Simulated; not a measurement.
Relaxations of different proposals for one formula. [Si(Me)2]+. Multiplicity 2 throughout.

Start A:

```xyz
9

Si     0.0004     0.0011    -0.5194
C      1.8639     0.0011    -0.0201
H      2.1538     0.9812     0.3569
H      2.5455    -0.2554    -0.8328
H      2.0363    -0.7062     0.7904
C     -1.8604     0.0011    -0.0208
H     -2.3847    -0.8302    -0.4944
H     -2.3695     0.9197    -0.3154
H     -1.9853    -0.1124     1.0553
```
Charge +1, spin multiplicity 2.

Calculation: PBE0/def2-TZVP, unrestricted.

```json
[
 {"": "A", "start": "ligands placed rigidly round Si1: bent 150", "first stationary point": "minimum", "final structure": "same bonds, bent, 121°", "point group": "C2", "ΔE (kcal/mol)": "0.0"},
 {"": "B", "start": "reference geometry (rough parent molecule geometry)", "first stationary point": "minimum", "final structure": "same bonds, bent, 121°", "point group": "C2", "ΔE (kcal/mol)": "0.0"},
 {"": "C", "start": "ligands placed rigidly round Si1: linear", "first stationary point": "minimum", "final structure": "same bonds, bent, 121°", "point group": "C2", "ΔE (kcal/mol)": "0.0"},
 {"": "D", "start": "ligands placed rigidly round Si1: bent 120", "first stationary point": "minimum", "final structure": "same bonds, bent, 121°", "point group": "C2", "ΔE (kcal/mol)": "0.0"},
 {"": "E", "start": "ligands placed rigidly round Si1: bent 90", "first stationary point": "minimum", "final structure": "same bonds, bent, 121°", "point group": "C2", "ΔE (kcal/mol)": "0.0"}
]
```

ΔE is the electronic energy of the final structure above the lowest one found. Bonds are judged by distance (1.2 times the sum of covalent radii, 1.32 for bridging hydrogen, 1.5 where pieces are held stiffly; atoms across a flat four-ring of two O, N, S or halogen bridges, and doubly bridged s-block atoms, are not joined). These are local relaxations, not a global search.
